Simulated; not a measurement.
Pu49+, 45 electrons, occupied as [Kr] 4d9. All-electron calculation, scalar-relativistic Kohn-Sham, LDA (Slater exchange, Perdew-Wang correlation), spin-polarised, spherical densities, finite nucleus; open shells are filled with parallel spins first (spin-orbit coupling, left out, can overturn this in heavy ions); Fermi nuclear charge, rms radius 5.8948 fm. Program: a radial shooting solver on a logarithmic mesh with Libxc functionals.

Normalised radial functions P(r) = r R(r), r in bohr:

r         4s down    4d up  4d down
0.001227   0.3834   0.0001   0.0001
0.00156    0.4387   0.0002   0.0002
0.001983   0.4957   0.0005   0.0005
0.002521   0.5510   0.0009   0.0009
0.003205   0.5994   0.0016   0.0016
0.004074   0.6327   0.0030   0.0030
0.005138   0.6402   0.0056   0.0056
0.006531   0.6088   0.0104   0.0104
0.008303   0.5216   0.0192   0.0192
0.01056    0.3632   0.0351   0.0351
0.01342    0.1252   0.0634   0.0634
0.01706   -0.1845   0.1121   0.1120
0.02169   -0.5283   0.1928   0.1928
0.02735   -0.8194   0.3150   0.3150
0.03477   -0.9619   0.4999   0.4998
0.0442    -0.8135   0.7462   0.7461
0.05618   -0.3032   1.0261   1.0259
0.07142    0.4742   1.2598   1.2596
0.0908     1.1865   1.3055   1.3052
0.1145     1.3565   1.0128   1.0125
0.1456     0.6748   0.2751   0.2747
0.1851    -0.6724  -0.7704  -0.7706
0.2352    -1.8963  -1.7123  -1.7121
0.2991    -2.2136  -2.0693  -2.0689
0.3802    -1.5965  -1.6941  -1.6941
0.4794    -0.7564  -0.9709  -0.9715
0.6095    -0.2119  -0.3552  -0.3558
0.7748    -0.0323  -0.0764  -0.0767
0.985     -0.0023  -0.0085  -0.0085

4s down: eigenvalue -3602.9 eV, 3 radial nodes at r = 0.0149, 0.0621, 0.165 bohr, <r> = 0.291 bohr, 90 % of the charge inside 0.412 bohr. 4d up: eigenvalue -2842.6 eV, 1 radial node at r = 0.156 bohr, <r> = 0.307 bohr, 90 % of the charge inside 0.447 bohr. 4d down: eigenvalue -2839.8 eV, 1 radial node at r = 0.156 bohr, <r> = 0.307 bohr, 90 % of the charge inside 0.447 bohr.

Cost: the run behind this took 0.18 s of wall time on one thread (processor not recorded).
